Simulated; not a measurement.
**Reading a saddle point**

A first-order saddle point of GeSiH4Cl2, singlet, PBE0-D4/def2-TZVP, with one imaginary mode of 482i cm⁻¹:

| atom | x (Å) | y (Å) | z (Å) |
| --- | --- | --- | --- |
| Ge1 | -0.0488 | 0.2303 | 1.1750 |
| Si2 | -0.4085 | 0.2238 | -1.2534 |
| H3 | 0.5710 | -0.7403 | -0.2706 |
| Cl4 | -1.2879 | -1.4469 | -2.1110 |
| Cl5 | 1.2181 | 0.7511 | -2.4260 |
| H6 | -1.4486 | 0.5945 | 1.7019 |
| H7 | 0.9614 | 1.3772 | 1.2008 |
| H8 | 0.4435 | -0.9897 | 1.9831 |

Program: an electronic-structure code. Basis: def2-TZVPP and def2-QZVPP. Cores are frozen in the correlated methods. Filled d shells of the heavier atoms are correlated. The def2 sets are not built for correlating such inner shells, so the correlated values are less sure here. Extrapolation: Hartree–Fock as exp(−7.88 √X), correlation as X^−2.97.

Q: Which contacts change along the imaginary mode, and what lies on either side? (A judgement: the text doesn't fix the answer.)

A: By the calculation: The step is GeSiH₄Cl₂ ([Cl][SiH]([Cl])[GeH3]) → SiCl₂ + GeH₄, with the molecules in contact on both sides. Shortening one way: Ge1–H3; lengthening the same way: Ge1–Si2, Si2–H3.
| pair | one side (Å) | saddle (Å) | other side (Å) |
| --- | --- | --- | --- |
| Ge1–H3 | 3.28 | 1.85 | 1.58 |
| Ge1–Si2 | 2.38 | 2.45 | 3.42 |
| Si2–H3 | 1.48 | 1.69 | 2.07 |

Q: Which side is lower, and how far does the saddle lie above each? (To be estimated.)

A: By the calculation: The side with Ge1–Si2, Si2–H3 short is lower by 36.94 kcal/mol; the saddle lies 58.96 kcal/mol above it and 22.02 kcal/mol above the other (CCSD(T) at an estimated basis limit (MP2 extrapolated from triple and quadruple zeta, plus CCSD(T) − MP2 in triple zeta); electronic energies).

The T1 diagnostic stays at or below 0.013. The restricted Hartree–Fock reference is unstable towards an unrestricted one at one or more of these structures.

Losses and insertions of silylenes and their heavier kin drive the gas-phase chemistry of silicon and germanium vapour deposition.

Labels in which every atom is bracketed show which atoms are joined, not bond orders.

For scale, one of the runs: CCSD(T)/def2-TZVPP, 230 basis functions (an equivalent command: `dft run in.yaml --threads 4`). The run took 2.1 min on 4 CPU threads (shared host), with 3.5 GiB of host memory at its peak.
